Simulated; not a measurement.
Reactions of C3H9AlSi, SMILES `C[C]([AlH2])=C[SiH3]`.

Computed with an electronic-structure code on PBE0-D4/def2-TZVP structures; ΔE is electronic, products minus reactants. CCSD(T)/CBS is the MP2 limit (def2-TZVPP, def2-QZVPP) plus CCSD(T) − MP2 in def2-TZVPP, frozen cores. This one scheme is used for every species. Double bonds are as drawn, so ΔE can hold a change between cis and trans. Functionals use def2-TZVPP. Elements past krypton have def2 core potentials. For In, Se outer-core shells are correlated without core-valence functions, which leaves a few kJ/mol of doubt a bond. Scalar relativity is left out up to krypton. Each species was taken in one conformer, which may not be the lowest.

```
                                                                                      reaction  HF/CBS(def2) (kJ/mol)  ωB97X-V (kJ/mol)
`C/[C]([AlH2])=C\[SiH3]` + `[OH][In]([OH])[Cl]` → `[OH][In]([Cl])[O][SiH3]` + `C=[C](C)[AlH2]`                   -134              -104
         `C/[C]([AlH2])=C\[SiH3]` + `CO[Si](O)(O)O` → `CO[Si](O)(O)O[SiH3]` + `C=[C](C)[AlH2]`                   -148              -118
               `C/[C]([AlH2])=C\[SiH3]` + `OC(O)=[Se]` → `OC(=[Se])O[SiH3]` + `C=[C](C)[AlH2]`                   -102               -88
             `C/[C]([AlH2])=C\[SiH3]` + `OC(F)[SiH3]` → `FC([SiH3])O[SiH3]` + `C=[C](C)[AlH2]`                   -110               -88
                       `C/[C]([AlH2])=C\[SiH3]` + `CB(C)N` → `CB(C)N[SiH3]` + `C=[C](C)[AlH2]`                    -58               -45
                          `C/[C]([AlH2])=C\[SiH3]` + `NBF` → `F[BH][AlH2]` + `C/C(N)=C\[SiH3]`                    204               197
                           `C/[C]([AlH2])=C\[SiH3]` + `N#CO` → `N#CO[SiH3]` + `C=[C](C)[AlH2]`                   -124               -97
```

Q: Give the CCSD(T)/CBS values in the same order. (An estimate is asked.)

A: the program gave: -106, -117, -91, -88, -45, 208, -97 kJ/mol.

Largest T1 diagnostic: 0.016, for `[OH][In]([OH])[Cl]`.

Wall times of runs on species here (4 to 15 atoms): PBE0-D4/def2-TZVPP single point (17 runs), 0.45 to 6.5 s each on 2 to 4 threads, plus one NVIDIA H100 GPU for one of the runs; PBE0-D4/def2-TZVP vibrational analysis (12 runs), 11 s to 4.8 min each on 2 to 4 threads. They ran on various AMD EPYC and Arm Neoverse processors (where recorded). Some hosts and some GPUs were shared, so the times are rough. The program was a development build.
